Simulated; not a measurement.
The numbers below are computed, except where a source is named.
Species: the flerovium ion Fl75+. Configuration: [Kr] 4d3 (not the ground configuration). Code: a radial shooting solver on a logarithmic mesh with Libxc functionals. Model: scalar-relativistic Kohn-Sham, BLYP, spin-polarised, spherical densities, point nucleus; open shells are filled with parallel spins first (spin-orbit coupling, left out, can overturn this in heavy ions).

Radial electron density D(r) = 4 pi r^2 rho(r):

r (bohr)  D(r) (e/bohr)  spin D(r)
0.001267          98.24   -0.00152
0.001611          117.8   -0.00176
0.002031          137.5   -0.00196
0.002582          156.8   -0.00210
0.003256          172.2   -0.00212
0.00414           182.0   -0.00195
0.005221          183.3   -0.00147
0.006584          175.9  -0.000224
0.00837           162.6    0.00363
0.01056           151.7     0.0154
0.01342           153.4     0.0536
0.01692           174.4      0.160
0.02151           210.0      0.452
0.02713           236.1       1.11
0.03421           231.0       2.41
0.04349           196.9       4.55
0.05485           176.3       6.80
0.06973           197.5       7.40
0.08794           218.7       4.52
0.1118            177.9      0.329
0.141             108.7       2.20
0.1778            81.57       11.7
0.226             74.53       17.5
0.285             42.19       11.6
0.3624            10.56       3.36
0.457             1.104      0.413
0.5809          0.03453     0.0155
0.7326        0.0003195   0.000174

D(r) has 3 maxima, at r = 0.00482, 0.0294, 0.0865 bohr, and minima at 0.0117, 0.0549 bohr, inside which lie 1.77, 10.49 electrons.

Time and hardware: the calculation behind this needed 0.27 s (wall time) on one thread (processor not recorded).
